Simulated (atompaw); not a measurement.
# LDA (PW92) PAW (atompaw) dataset for sulfur, scalar-relativistic all-electron reference.

* Element: sulfur (S)
* Generator: atompaw 4.2.0.5
* Type: PAW
* Functional: LDA (PW92)
* Relativity: scalar-relativistic
* Frozen core: [Ne]
* Valence charge: 6
* Reference configuration: 3s2 3p2 (charge +2)
* Partial waves: 3s (bound): rc 1.80 bohr; 3s channel at -2.1 Ry: rc 1.80 bohr; 3p (bound): rc 1.80 bohr; 3p channel at -0.1 Ry: rc 1.80 bohr
* Local potential: ultrasoft scheme with l = 2 at 0 Ry, radius 1.70 bohr
* Core correction: smooth core density matched at 1.75 bohr
* Augmentation charge: sinc compensation charge, radius 1.60 bohr; PAW radius 1.80 bohr; waves and projectors: custom rrkj vanderbiltortho

All-electron outer shells of the reference configuration (LDA (PW92), scalar-relativistic, ld1.x):

```
shell  level (eV)  outermost node (bohr)  outermost maximum (bohr)
   3s      -39.40                   0.60                      1.37
   3p      -28.07                   0.57                      1.50
```

Calculated quality:

| Quantity | Value |
| --- | --- |
| Cutoffs needed | 18 Ry and 25 Ry (the cutoffs (Ry, on a coarse ladder) from which the occupation-weighted sum of valence levels, in a spherical-Bessel basis at the reference potential, stays within 10 and 1 mRy of its value at 400 Ry) |
| Ghost test | no extra level below or beside the all-electron valence levels (s, p, d, f tested) (spherical-Bessel basis up to 400 Ry, 20 bohr box) |
| Lowest eigenvalue of the overlap operator | 0.39 (s channel) |
| Overlap eigenvalues printed by atompaw (projector basis) | 0.0718, 0.105, 37.8, 167 |
| Share of each valence orbital outside the PAW sphere | 3s 31 %, 3p 42 % |

Generation and tests took about 0.51 s on one core of a shared server CPU.
